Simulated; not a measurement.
PBE against PBE0 for ClH3Si3, multiplicity 1. Each level is taken at its own relaxed geometries (where no basis is named, def2-TZVP; DFT functionals carry a dispersion term only where D3 is named).

The structure compared is the lowest at PBE0 among those that both levels reach and that pass the checks made (modes over 15 cm⁻¹, clear bonding, no singlet with degenerate open orbitals and, where defined, T1 under 0.022 for singlets or 0.03 for open shells and <S²> within 0.1 of the pure value). Its geometry at PBE0:

```xyz
7

Cl     2.5097    -0.2299    -1.1890
Si    -0.8739     1.1289    -0.0847
Si    -1.0382    -0.9832    -0.0231
Si     1.0234    -0.0724     0.2466
H     -1.5208     2.4526    -0.3035
H     -1.8829    -2.2015    -0.1678
H      1.7828    -0.0943     1.5214
```
Charge 0, spin multiplicity 1.

```tsv
quantity	PBE	PBE0	PBE − PBE0
Cl[Si@@H]1[Si][SiH2]1 (C1) above Cl[SiH]1[SiH]=[SiH]1 (Cs) (kcal/mol)	-0.9	1.0	-1.9
[SiH2]=[SiH][Si]Cl (C1) above Cl[SiH]1[SiH]=[SiH]1 (Cs) (kcal/mol)	10.0	13.3	-3.3
Cl[Si]1=[SiH][SiH2]1 (Cs) above Cl[SiH]1[SiH]=[SiH]1 (Cs) (kcal/mol)	2.8	3.4	-0.5
mean Cl–Si bond (Å)	2.089	2.072	+0.017
mean Si–H bond (Å)	1.500	1.488	+0.013
shortest Si–Si bond (Å)	2.139	2.119	+0.020
longest Si–Si bond (Å)	2.287	2.270	+0.017
highest mode (cm⁻¹)	2140	2216	-76
harmonic zero-point energy (kcal/mol)	16.56	17.36	-0.80
```

Rows whose sign PBE reverses: Cl[Si@@H]1[Si][SiH2]1 (C1) above Cl[SiH]1[SiH]=[SiH]1 (Cs).

Energy differences are electronic, without zero-point terms. The ab initio and DFT runs are restricted. Only some starts were tried; other isomers or loose complexes may lie lower. Modes are matched by rank, not by symmetry. 

PBE0 is itself an approximate functional, so these are differences between two approximations. Differences are taken before rounding.
Bonds are judged by distance (1.2 times the sum of covalent radii, 1.32 for bridging hydrogen, 1.5 where pieces are held stiffly; atoms across a flat four-ring of two O, N, S or halogen bridges, and doubly bridged s-block atoms, are not joined).
